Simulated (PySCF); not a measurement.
Several structures and their simulated spectra, in scrambled order.

A. `InChI=1S/C6H8/c1-3-6-4-5(6)2/h3,6H,1-2,4H2/t6-/m1/s1`
B. `C(/C)=N/N(C)C(C)(C)C`
C. SMILES C(OC=C)(=O)[SiH2]F

Spectrum 1. $^{13}$C{$^{1}$H} NMR (computed): δ 181.4 (C), 146.7 (CH), 104.1 (CH2).

Spectrum 2. $^{13}$C{$^{1}$H} NMR (computed): δ 149.5 (CH), 144.3 (C), 119.2 (CH2), 111.1 (CH2), 25.9 (CH), 13.7 (CH2).

Spectrum 3. $^{13}$C{$^{1}$H} NMR (computed): δ 116.9 (CH), 60.3 (C), 35.3 (CH3), 29.5 (CH3), 19.3 (CH3).

In vacuum, averaged over atoms made equivalent by symmetry, fast rotation or ring inversion, no relativistic terms, a single conformation. NMR shieldings at PBE0/pcSseg-1/GIAO; couplings computed with B3LYP/pcJ-1 (spin–dipole term left out of most H,H and C,H couplings); geometry: GFN2-xTB; PySCF 2.14.0 with density-fitted response routines.

Referencing at the same level of theory: $^{13}$C against TMS. Splittings of carbon signals by F and P are missing where no couplings were computed. Shifts are as computed. Against solution values, carbons near 30 ppm lie about +3 ppm off and those near 130 ppm about +5 ppm. Of 1211 compounds with measured shifts, 218 miss one by over three times the rms of a fit or turn the order of signals round; such compounds aren't used in these exercises.

Which spectrum belongs to which compound?

Answers

1–C, 2–A, 3–B.

- Spectrum 1 (C): 3 $^{13}$C signals; δC 146.7 is an alkene carbon bearing oxygen; δC 104.1 is a β carbon of an enol-ether or enamine type C=C.
- Spectrum 2 (A): 6 $^{13}$C signals; δC 149.5 is an alkene CH; δC 144.3 is a fully substituted alkene carbon.
- Spectrum 3 (B): 5 $^{13}$C signals; δC 60.3 is a fully substituted sp3 carbon bonded to N; δC 35.3 is a methyl carbon bonded to N.

Wall time of the runs: PBE0/pcSseg-1 NMR shielding (3 runs, 12 to 25 atoms), 18 s to 2.3 min each; B3LYP/pcJ-1 indirect spin-spin coupling (14 atoms), 31 s. They ran on one thread of Arm Neoverse V2 (where recorded). This isn't a like-for-like benchmark. Some hosts were shared with other jobs, which can slow a run.
